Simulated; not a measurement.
Input:

Input:
```yaml
crystal:
  periodic: [false, false, false]
  atoms:
    - {symbol: Ce, position_ang: [0.00000000, 0.00000000, 0.00000000]}
basis:
  gaussian:
    orbitals: def2-TZVP
hamiltonian:
  xc: {name: LC-wPBE}
magnetization: {spin_polarized: true, initial_magnetization: 2}
scf: {lower_state_search: full}
```

Task: Predict the final energy.

Result: -474.93655 Eh (LC-wPBE/def2-TZVP). The basis has 93 functions.
